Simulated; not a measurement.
The structure below was handed to an optimiser as a first guess. F2H4OSi2 (intended: SMILES O[Si@@H](F)[SiH2]F), every atom displaced at random, sigma 0.45 A.

```xyz
9

O     -1.8627     0.6438    -1.2901
Si    -0.9129    -0.2139     0.2557
F     -1.9617    -2.3416     0.7740
Si     0.8989    -0.4832    -1.0013
F      1.6703     1.5940     0.4308
H     -1.2696     1.5891    -0.4114
H     -0.6235     0.2562     1.9010
H      1.9669    -0.7624     0.9413
H      2.0944    -0.2820    -1.6001
```
Charge 0, spin multiplicity 1.

Task: Does this structure survive relaxation with B3LYP (VWN5)/def2-TZVP, restricted, and what comes out?

Result: After 29 energy evaluations the energy has fallen by 14.90 eV and the intended bonds are there. Against the start: Newly counted as bonds: O1–H6 (1.42 → 0.96 Å), Si2–F3 (2.43 → 1.61 Å), Si2–H7 (1.74 → 1.48 Å), Si4–F5 (2.64 → 1.61 Å), Si4–H8 (2.23 → 1.48 Å). The end point (C1): minimum.

Final geometry:
```xyz
9

O     -1.5597     0.8486    -0.7568
Si    -0.8358    -0.1089     0.3599
F     -1.4049    -1.6129     0.2663
Si     1.4582    -0.1930    -0.1753
F      2.1116     1.2540     0.1128
H     -2.4556     1.1660    -0.6119
H     -1.1554     0.3504     1.7328
H      2.1646    -1.1808     0.6741
H      1.6771    -0.5235    -1.6020
```

Bonds are judged by distance (1.2 times the sum of covalent radii, 1.32 for bridging hydrogen, 1.5 where pieces are held stiffly; atoms across a flat four-ring of two O, N, S or halogen bridges, and doubly bridged s-block atoms, are not joined).

The first relaxation and Hessian took around 4 core-minutes (rough).
